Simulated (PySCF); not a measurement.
From a computed spectrum to the compound

A species of 5 atoms with charge 1 has these harmonic modes (PBE0, small Gaussian bases with core potentials, PySCF 2.14.0):

```tsv
cm⁻¹	km/mol	symmetry
54	7.6	a1
152	10.8	b1
155	0.0	a2
166	3.7	b2
230	2.0	a1
433	102.5	b2
435	29.1	a1
2282	302.8	b2
2288	82.0	a1
```

Problem. Which species is it, and in which structure?

Solution. [Lu(CN)2]+ (singlet):
```xyz
5

Lu    0.0000    0.0000   -0.3613
C     1.7808    0.0000    0.8806
N     2.7690    0.0000    1.5020
C    -1.7808    0.0000    0.8806
N    -2.7690    0.0000    1.5020
```
Ideal gas at 298.15 K and 1 bar: S = 353.9 J/(mol K), Cp = 84.5 J/(mol K), H − H(0 K) = 19.9 kJ/mol (rigid rotor, harmonic modes, spin degeneracy alone; the modes under 60 cm⁻¹ make these uncertain). 
 Other answers can fit too; this one was computed.

The PySCF run behind this (5 atoms in its input) took 2.7 min of wall time on 4 threads of Intel Xeon at 2.5 GHz (Skylake/Cascade Lake). The host was shared with other jobs.
